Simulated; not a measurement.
Reactions of CH8GeO3Si, SMILES `C[SiH](O)[O][GeH2][OH]`.

Gas-phase electronic energies from the program, PBE0-D4/def2-TZVP geometries. CCSD(T)/CBS adds triple-zeta CCSD(T) − MP2 to the extrapolated MP2 energy (def2 sets, frozen cores). This one scheme is used for every species. DFT in def2-TZVPP. B3LYP here is the variant with VWN-RPA as its local correlation; programs differ in this. def2 core potentials past Kr. For Ge, I outer-core shells are correlated without core-valence functions, which leaves a few kJ/mol of doubt a bond. Scalar relativity is left out up to krypton. Each species was taken in one conformer, which may not be the lowest.

```json
{"reaction": "`C[SiH](O)[O][GeH2][OH]` + `CF` → `C[SiH](O)F` + `C[O][GeH2][OH]`", "r2SCAN-D4 (kJ/mol)": "-14", "CCSD/CBS(def2) (kJ/mol)": "-17", "B3LYP-D4 (kJ/mol)": "-11", "ωB97M-V (kJ/mol)": "-12"}
{"reaction": "`C[SiH](O)[O][GeH2][OH]` + HI → `C[SiH](O)I` + `[OH][GeH2][OH]`", "r2SCAN-D4 (kJ/mol)": "40", "CCSD/CBS(def2) (kJ/mol)": "40", "B3LYP-D4 (kJ/mol)": "46", "ωB97M-V (kJ/mol)": "45"}
{"reaction": "`C[SiH](O)[O][GeH2][OH]` + PH₃ → `C[SiH](O)P` + `[OH][GeH2][OH]`", "r2SCAN-D4 (kJ/mol)": "116", "CCSD/CBS(def2) (kJ/mol)": "122", "B3LYP-D4 (kJ/mol)": "122", "ωB97M-V (kJ/mol)": "124"}
{"reaction": "`C[SiH](O)[O][GeH2][OH]` + CH₃NH₂ → `C[NH][GeH2][OH]` + `C[SiH](O)O`", "r2SCAN-D4 (kJ/mol)": "47", "CCSD/CBS(def2) (kJ/mol)": "43", "B3LYP-D4 (kJ/mol)": "48", "ωB97M-V (kJ/mol)": "47"}
{"reaction": "`C[SiH](O)[O][GeH2][OH]` + CH₃NH₂ → `CN[SiH](C)O` + `[OH][GeH2][OH]`", "r2SCAN-D4 (kJ/mol)": "71", "CCSD/CBS(def2) (kJ/mol)": "71", "B3LYP-D4 (kJ/mol)": "71", "ωB97M-V (kJ/mol)": "71"}
{"reaction": "`C[SiH](O)[O][GeH2][OH]` + `O[SiH3]` → `[OH][GeH2][O][SiH3]` + `C[SiH](O)O`", "r2SCAN-D4 (kJ/mol)": "6", "CCSD/CBS(def2) (kJ/mol)": "3", "B3LYP-D4 (kJ/mol)": "5", "ωB97M-V (kJ/mol)": "6"}
{"reaction": "`C[SiH](O)[O][GeH2][OH]` + `OC1=C(F)C1` → `COC1=C(F)C1` + `O[SiH2][O][GeH2][OH]`", "r2SCAN-D4 (kJ/mol)": "105", "CCSD/CBS(def2) (kJ/mol)": "101", "B3LYP-D4 (kJ/mol)": "97", "ωB97M-V (kJ/mol)": "105"}
{"reaction": "`C[SiH](O)[O][GeH2][OH]` + `CS[SiH](O)F` → `CO[SiH](F)SC` + `O[SiH2][O][GeH2][OH]`", "r2SCAN-D4 (kJ/mol)": "118", "CCSD/CBS(def2) (kJ/mol)": "112", "B3LYP-D4 (kJ/mol)": "108", "ωB97M-V (kJ/mol)": "116"}
{"reaction": "`C[SiH](O)[O][GeH2][OH]` + `C[SiH](O)F` → `[OH][GeH2][CH2][SiH](O)F` + `C[SiH](O)O`", "r2SCAN-D4 (kJ/mol)": "46", "CCSD/CBS(def2) (kJ/mol)": "43", "B3LYP-D4 (kJ/mol)": "47", "ωB97M-V (kJ/mol)": "44"}
{"reaction": "`C[SiH](O)[O][GeH2][OH]` + `C[CH2][GeH3]` → `O[SiH2][O][GeH2][OH]` + `C[CH2][GeH2][CH3]`", "r2SCAN-D4 (kJ/mol)": "34", "CCSD/CBS(def2) (kJ/mol)": "26", "B3LYP-D4 (kJ/mol)": "31", "ωB97M-V (kJ/mol)": "33"}
```

(1) Give the CCSD(T)/CBS values in the same order. (Best estimate.)

Largest T1 diagnostic: 0.013, for PH₃.

Results:

(1) The calculation gave: -16, 39, 120, 44, 71, 4, 102, 114, 41, 27 kJ/mol.

Wall times of runs on species here (2 to 14 atoms): PBE0-D4/def2-TZVPP single point (23 runs), 0.35 to 6 s each on 2 to 4 threads, plus one NVIDIA H100 GPU for 3 of the runs; r2SCAN-D4/def2-TZVPP single point (23 runs), 0.8 to 8 s each on 2 to 4 threads, plus one NVIDIA H100 GPU for 3 of the runs; B97M-V/def2-TZVPP single point (13 runs), 0.9 to 12 s each on 2 to 4 threads; wB97M-V/def2-TZVPP single point (23 runs), 1.2 to 19 s each on 2 to 4 threads, plus one NVIDIA H100 GPU for 3 of the runs; CCSD(T)/def2-TZVPP single point (23 runs), 0.8 s to 5.6 min each on 2 to 4 threads, plus one NVIDIA H100 GPU for 4 of the runs; PBE0-D4/def2-TZVP vibrational analysis (13 runs), 3.6 s to 3.7 min each on 2 to 4 threads. They ran on various AMD EPYC, Arm Neoverse and Intel Xeon processors (where recorded). Some hosts and some GPUs were shared, so the times are rough. The program was a development build.
